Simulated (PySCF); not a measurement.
**Polarisability and C₆ of Fr (francium, neutral)**

[Rn] 7s1, 2S determinant. Computed with PySCF 2.14 in aug-cc-pVDZ-X2C, with the spin-free X2C one-electron Hamiltonian (Gaussian nucleus). Coupled (time-dependent) response in atomic units; α is the mean over directions. A double-zeta set is small for polarisabilities.

```csv
method,mean α (bohr³),C₆ (like pair),S(−4)
TPSSh,489.0,9610,189100
MN15,332.4,6033,72600
```

S(−4) is the Cauchy moment in α(ω) = α(0) + S(−4) ω² + …

Reference α: 317.8 ± 2.4 bohr³ (recommended; Schwerdtfeger and Nagle, table of static dipole polarizabilities (2023 update)).

α(iu) at MN15:

```tsv
u (hartree)	α(iu) (bohr³)
0	332.4
0.0500	217.6
0.100	113.3
0.200	46.93
0.300	28.25
0.500	15.05
0.750	8.622
1.00	5.514
1.50	2.748
2.00	1.620
3.00	0.7473
5.00	0.2750
```

Spin-orbit coupling, which splits the p, d and f shells strongly at this Z, is absent.
